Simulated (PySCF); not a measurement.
Identify the unknown among the candidates.

All candidates are C6H9FO2.

* Valence photoelectron: vertical ionisation energy: 9.95 eV [ΔSCF wB97X-D/def2-SVPD]
* Rotational structure: rotational constants A, B, C: 2.100, 1.704, 1.112 GHz [PBE0-D3(BJ)/def2-SVP]
* 1H NMR: chemical shifts (computed TMS as zero) by class: 5.72 (1 H), 4.89 (1 H), 4.72 (1 H), 4.58 (1 H), 4.45 (1 H), 4.37 (1 H), 1.33 (3 H) ppm [GIAO PBE0/pcSseg-1]
* XPS: C1s 291.2, C1s 291.2, C1s 292.3, C1s 292.4, C1s 292.5, C1s 294.4, O1s 538.3, O1s 538.6, F1s 692.5 eV [ΔSCF SCAN, pcX-2 on the ionised atom, pcseg-1 elsewhere, spin-free X2C]
* Triplet: lowest triplet excitation (Tamm–Dancoff): 6.89 eV [TDA wB97X-D/def2-SVPD]
* 13C NMR: chemical shifts (computed TMS as zero) by class: 116.9 (1 C), 81.2 (1 C), 74.1 (1 C), 73.9 (1 C), 48.3 (1 C), 20.1 (1 C) ppm [GIAO PBE0/pcSseg-1]
* NMR, other nuclei: isotropic shieldings of nuclei other than C and H, by class: 217 (1 O), 336 (1 O), 310 (1 F) ppm [GIAO PBE0/pcSseg-1]
* Polarisability: 73.8 au [wB97X-D/def2-SVPD]
* Dipole: 2.22 D [wB97X-D/def2-SVPD]

Electronic properties: PySCF, gas phase, density fitting. Levels stand in brackets. Isolated species at its PBE0-D3(BJ)/def2-SVP geometry, gas phase. NMR classes are plain means over equivalent atoms (diastereotopic ones count apart unless rotation or inversion swaps them), as if these changed places fast.

**Question.** Which candidate is it?
A. `CO[C@@H]1C=COC[C@H]1F`
B. `C[C@@H]1O[C@@H](F)C12COC2`
C. `CO[C@@]1(F)C=COCC1`
D. `C=C[C@@]1(F)COCCO1`
E. `CO[C@H]1C[C@H](C(=O)F)C1`

**Answer.** B. It is `C[C@@H]1O[C@@H](F)C12COC2`. Numbering: `[CH3:1][C@@H:2]1[O:3][C@@H:4]([F:5])[C:6]12[CH2:7][O:8][CH2:9]2`. Its formula, C6H9FO2, gives 2 degrees of unsaturation: 2 rings and 0 π bonds in the structure found. 6 carbons fall into 6 classes; from least to most shielded: sp3 C–F carbon [C4] (116.9 ppm), ring sp3 carbon bound to oxygen [C2] (81.2 ppm), ring sp3 carbon bound to oxygen [C7] (74.1 ppm), ring sp3 carbon bound to oxygen [C9] (73.9 ppm), sp3 carbon at a ring junction [C6] (48.3 ppm), methyl carbon [C1] (20.1 ppm). Hydrogen classes from least to most shielded: 1 H on an sp3 C–F carbon, C4 (5.72 ppm), 1 H on an sp3 carbon bound to oxygen, C7 (4.89 ppm), 1 H on an sp3 carbon bound to oxygen, C9 (4.72 ppm), 1 H on an sp3 carbon bound to oxygen, C2 (4.58 ppm), 1 H on an sp3 carbon bound to oxygen, C9 (4.45 ppm), 1 H on an sp3 carbon bound to oxygen, C7 (4.37 ppm), 3 H on a methyl carbon, C1 (1.33 ppm, a mean of values up to 0.8 ppm apart in this geometry). The other shieldings belong to: 217 ppm, cyclic ether oxygen [O3]; 336 ppm, cyclic ether oxygen [O8]; 310 ppm, alkyl fluorine [F5]. The core levels belong to: C1s 291.2 eV, methyl carbon [C1]; C1s 291.2 eV, sp3 carbon at a ring junction [C6]; C1s 292.3 eV, sp3 carbon bound to oxygen [C7]; C1s 292.4 eV, sp3 carbon bound to oxygen [C9]; C1s 292.5 eV, sp3 carbon bound to oxygen [C2]; C1s 294.4 eV, sp3 C–F carbon [C4]; O1s 538.3 eV, cyclic ether oxygen [O8]; O1s 538.6 eV, cyclic ether oxygen [O3]; F1s 692.5 eV, alkyl fluorine [F5]. The first electron is taken from the HOMO, whose largest Löwdin shares are 0.55 on a cyclic ether oxygen, 0.10 on each of 2 atoms of one kind (sp3 carbon bound to oxygen) and 0.06 on a methylene hydrogen. The optimised geometry has point group C1 and is an asymmetric top.

The others, at the same levels:
- `CO[C@H]1C[C@H](C(=O)F)C1` fails: its computed lowest triplet excitation (Tamm–Dancoff) is 5.48 eV (against 6.89 eV), static isotropic polarisability is 76.1 au (against 73.8 au) and rotational constant A is 4.126 GHz (against 2.100 GHz).
- `C=C[C@@]1(F)COCCO1` fails: its computed 13C shifts are 142.8 (1 C), 128.2 (1 C), 106.7 (1 C), 73.6 (1 C), 66.7 (1 C), 62.6 (1 C) ppm, core binding energies are C1s 290.5, C1s 290.7, C1s 292.3, C1s 292.3, C1s 292.3, C1s 294.3, O1s 538.6, O1s 538.8, F1s 692.0 eV and 1H shifts are 5.98 (1 H), 5.94 (1 H), 5.62 (1 H), 4.44 (1 H), 3.71 (1 H), 3.54 (1 H), 3.52 (1 H), 3.37 (1 H), 3.09 (1 H) ppm.
- `CO[C@@]1(F)C=COCC1` fails: its computed 13C shifts are 155.4 (1 C), 107.8 (1 C), 106.8 (1 C), 64.3 (1 C), 49.6 (1 C), 32.7 (1 C) ppm, core binding energies are C1s 290.0, C1s 291.1, C1s 292.1, C1s 292.3, C1s 292.6, C1s 294.2, O1s 538.7, O1s 539.1, F1s 691.6 eV and 1H shifts are 6.47 (1 H), 4.98 (1 H), 4.06 (1 H), 3.96 (1 H), 3.42 (3 H), 1.84 (1 H), 1.67 (1 H) ppm.
- `CO[C@@H]1C=COC[C@H]1F` fails: its computed 13C shifts are 151.3 (1 C), 105.7 (1 C), 91.6 (1 C), 78.5 (1 C), 65.7 (1 C), 59.8 (1 C) ppm, core binding energies are C1s 290.1, C1s 292.1, C1s 292.1, C1s 292.4, C1s 292.7, C1s 293.1, O1s 538.3, O1s 539.3, F1s 692.6 eV and 1H shifts are 6.26 (1 H), 4.64 (1 H), 4.44 (1 H), 3.97 (1 H), 3.77 (1 H), 3.54 (3 H), 3.46 (1 H) ppm.

Each candidate is one conformer, not necessarily the lowest. Dipoles, sizes and rotational constants follow the conformer. The torsions of the flexible species, by atom-mapped SMILES:
- `[CH3:1][O:2][C@H:3]1[CH2:4][C@H:5]([C:6](=[O:7])[F:8])[CH2:9]1`: C1–O2–C3–C4 -179°, C4–C5–C6–O7 -104°

The conformers of `C=C[C@@]1(F)COCCO1`, `CO[C@@]1(F)C=COCC1` and `CO[C@@H]1C=COC[C@H]1F` aren't listed.

Time and hardware: 12 timed runs behind this (inputs of 18 atoms) took 22 s to 18 min of wall time each (median 2.7 min), on one thread of various Arm Neoverse and Intel Xeon processors. Among them: PBE0/pcSseg-1 NMR shielding (4 runs), 22 s to 2.2 min each; PBE0-D3(BJ)/def2-SVP geometry optimisation (2 runs), 2.5 to 9.5 min each; TDDFT wB97X-D/def2-SVPD (2 runs), 2.8 to 18 min each. The times give a sense of scale, and aren't a controlled comparison. The hosts were shared with other jobs.
